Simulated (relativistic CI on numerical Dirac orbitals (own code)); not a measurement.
**Sensitivity of the levels of Mt X to α and to the nuclear radius**

Method of calculation: Dirac-Coulomb-Breit CI, separate exchange-only KLI orbitals for each configuration, derivatives by finite differences, unscaled Slater integrals, QED left out (own radial code, finite nucleus).

Configurations in the expansion (outside the closed core [Xe] 4f14 5d10): 5f¹⁴6s²6p⁶, 5f¹⁴6s²6p⁵6d, 5f¹²6s²6p⁶6d², 5f¹³6s²6p⁶6d, 5f¹⁴6s²6p⁵6f, 5f¹³6s²6p⁶7s, 5f¹⁴6s²6p⁵7s, 5f¹⁴6s6p⁶6d. Levels of other configurations are missing.

With x = (α/α₀)² − 1 an excitation energy changes as ω = ω₀ + qx; K = 2q/ω₀ is the relative enhancement. Terms are leading LS components, so labels can repeat. The field-shift factor is F = δν/δ⟨r²⟩ for the transition from the lowest level.

Lowest level 5f¹⁴6s²6p⁶ ¹S0.

```csv
Level,ω₀ (cm⁻¹),q (cm⁻¹),K,F (GHz/fm²)
5f¹⁴6s²6p⁵6d ³P°0,338886,16230,0.0958,124
5f¹⁴6s²6p⁵6d ³P°1,349430,18790,0.108,131
5f¹⁴6s²6p⁵6d ³F°3,360061,16500,0.0916,125
5f¹⁴6s²6p⁵6d ³D°2,362893,16620,0.0916,130
5f¹⁴6s²6p⁵6d ³F°4,379799,38690,0.204,159
5f¹⁴6s²6p⁵6d ¹D°2,385923,36970,0.192,169
5f¹⁴6s²6p⁵6d ³D°3,400140,39180,0.196,158
5f¹⁴6s²6p⁵6d ¹P°1,431581,1014,0.0047,239
5f¹³6s²6p⁶6d ³P°2,440448,-169400,-0.769,291
5f¹³6s²6p⁶6d ³H°5,447853,-171500,-0.766,271
5f¹³6s²6p⁶6d ³D°3,454413,-169800,-0.747,272
5f¹³6s²6p⁶6d ³G°4,457512,-170100,-0.744,272
5f¹³6s²6p⁶6d ³H°6,475975,-146600,-0.616,304
5f¹³6s²6p⁶6d ³P°1,476971,-140100,-0.587,307
5f¹³6s²6p⁶6d ¹D°2,477830,-155500,-0.651,511
5f¹³6s²6p⁶6d ³H°4,484092,-142400,-0.588,298
5f¹⁴6s²6p⁵7s ³P°2,485012,-181400,-0.748,1380
5f¹³6s²6p⁶6d ³D°3,486346,-146200,-0.601,305
5f¹³6s²6p⁶6d ³G°5,488363,-146600,-0.6,305
5f¹³6s²6p⁶6d ¹G°4,488406,-143800,-0.589,301
5f¹⁴6s²6p⁵7s ¹P°1,489258,-183700,-0.751,1440
5f¹³6s²6p⁶6d ³F°2,490618,-139300,-0.568,315
5f¹³6s²6p⁶6d ³G°3,498589,-139400,-0.559,295
```

At this charge transitions that keep the count of f electrons are usually good to a few per cent. Levels and lines within the n = 5 or 6 shells can be off by up to 10 % or somewhat more, and those that change n by about 2 %, since core polarisation is missing. Levels that differ in their count of f electrons can be misplaced by several ten thousand cm⁻¹, since the correlation energy of f electrons is missing or only estimated; rates across such gaps can be off by orders of magnitude.
